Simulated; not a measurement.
Born–Oppenheimer molecular dynamics of BClFH₂NOSi (8 atoms, charge 0, multiplicity 1). It starts from a relaxed structure.

Method: UHF/STO-3G.

```yaml
ensemble: NVT, Nosé–Hoover chain
time_step: 0.5 fs
steps_asked: 115
set_temperature: 2000 K
thermostat: time constant 100 fs, chain length 3 (defaults)
seed: 525160
```

Frames 2.5 fs apart, positions in Å.

Velocities at 5 fs (Å/ps):

```
N 10.83 7.41 -8.13
Si 7.65 5.09 12.62
Cl -2.76 -8.23 -1.52
O -6.95 -2.39 3.09
B -7.15 -1.77 -7.04
F -5.27 3.42 -6.57
H 22.42 -9.15 -46.67
H -2.82 46.25 11.77
```

```xyz
8
Properties=species:S:1:pos:R:3 time_fs=5 energy_less_start_eV=0.428 T=1452
N -0.686 -1.299 0.051
Si 0.307 0.054 0.340
Cl 2.141 -0.582 0.952
O 0.453 0.836 -1.223
B -0.090 1.764 -0.416
F -0.417 2.977 -0.436
H -1.376 -1.532 0.735
H -0.069 -2.015 -0.295
8
Properties=species:S:1:pos:R:3 time_fs=7.5 energy_less_start_eV=0.429 T=1452
N -0.657 -1.274 0.029
Si 0.324 0.070 0.370
Cl 2.135 -0.603 0.949
O 0.436 0.831 -1.214
B -0.103 1.750 -0.433
F -0.431 2.989 -0.452
H -1.354 -1.593 0.656
H -0.068 -1.988 -0.282
8
Properties=species:S:1:pos:R:3 time_fs=10 energy_less_start_eV=0.561 T=1285
N -0.627 -1.243 0.006
Si 0.334 0.092 0.398
Cl 2.133 -0.625 0.946
O 0.419 0.827 -1.205
B -0.111 1.726 -0.445
F -0.446 3.002 -0.469
H -1.372 -1.684 0.628
H -0.045 -2.097 -0.307
8
Properties=species:S:1:pos:R:3 time_fs=12.5 energy_less_start_eV=0.646 T=1175
N -0.601 -1.232 -0.016
Si 0.340 0.118 0.423
Cl 2.135 -0.647 0.945
O 0.405 0.821 -1.199
B -0.120 1.712 -0.450
F -0.461 3.010 -0.486
H -1.318 -1.691 0.563
H -0.088 -2.102 -0.312
8
Properties=species:S:1:pos:R:3 time_fs=15 energy_less_start_eV=0.755 T=1043
N -0.577 -1.234 -0.038
Si 0.340 0.145 0.447
Cl 2.140 -0.671 0.944
O 0.396 0.812 -1.197
B -0.132 1.720 -0.449
F -0.474 3.011 -0.502
H -1.276 -1.620 0.525
H -0.119 -2.027 -0.333
8
Properties=species:S:1:pos:R:3 time_fs=17.5 energy_less_start_eV=0.624 T=1207
N -0.557 -1.231 -0.058
Si 0.336 0.171 0.467
Cl 2.147 -0.694 0.944
O 0.390 0.803 -1.196
B -0.146 1.746 -0.446
F -0.487 3.005 -0.518
H -1.335 -1.546 0.574
H -0.027 -2.055 -0.429
8
Properties=species:S:1:pos:R:3 time_fs=20 energy_less_start_eV=0.941 T=806
N -0.543 -1.230 -0.071
Si 0.330 0.193 0.483
Cl 2.158 -0.717 0.944
O 0.385 0.800 -1.191
B -0.156 1.776 -0.448
F -0.499 2.996 -0.534
H -1.339 -1.479 0.576
H 0.040 -2.039 -0.486
8
Properties=species:S:1:pos:R:3 time_fs=22.5 energy_less_start_eV=1.017 T=711
N -0.532 -1.229 -0.080
Si 0.322 0.210 0.495
Cl 2.169 -0.739 0.945
O 0.380 0.806 -1.180
B -0.156 1.792 -0.457
F -0.514 2.990 -0.549
H -1.271 -1.470 0.511
H 0.014 -1.941 -0.451
8
Properties=species:S:1:pos:R:3 time_fs=25 energy_less_start_eV=0.764 T=1033
N -0.523 -1.210 -0.082
Si 0.312 0.222 0.502
Cl 2.180 -0.759 0.947
O 0.374 0.823 -1.165
B -0.145 1.791 -0.472
F -0.531 2.990 -0.563
H -1.284 -1.569 0.492
H 0.043 -1.962 -0.435
8
Properties=species:S:1:pos:R:3 time_fs=27.5 energy_less_start_eV=1.068 T=655
N -0.520 -1.185 -0.079
Si 0.303 0.227 0.507
Cl 2.192 -0.778 0.948
O 0.371 0.843 -1.150
B -0.129 1.784 -0.490
F -0.550 2.995 -0.578
H -1.298 -1.691 0.477
H 0.103 -2.021 -0.422
8
Properties=species:S:1:pos:R:3 time_fs=30 energy_less_start_eV=1.002 T=737
N -0.523 -1.178 -0.072
Si 0.296 0.227 0.512
Cl 2.202 -0.794 0.949
O 0.375 0.860 -1.142
B -0.118 1.790 -0.501
F -0.570 3.000 -0.592
H -1.218 -1.723 0.415
H 0.093 -1.932 -0.358
8
Properties=species:S:1:pos:R:3 time_fs=32.5 energy_less_start_eV=1.013 T=731
N -0.529 -1.176 -0.065
Si 0.291 0.220 0.517
Cl 2.210 -0.808 0.949
O 0.389 0.868 -1.144
B -0.115 1.818 -0.503
F -0.589 3.006 -0.605
H -1.192 -1.717 0.413
H 0.139 -1.833 -0.330
```

Of the whole run (58 fs, mean temperature of the second half 795 K): The conserved energy stayed within 1.2 meV per atom of its start (net change 0.87 meV per atom), so the integration is sound. The mean temperature of the second half is 60 % below the set value. A run of 0.058 ps of so small a system gives no equilibrium averages. Limits of this set-up: minimal basis.

The run took 4.1 min on 1 thread of Intel(R) Xeon(R) Platinum 8259CL CPU @ 2.50GHz (Skylake/Cascade Lake), with other jobs on the host, peak memory 0.13 GiB.
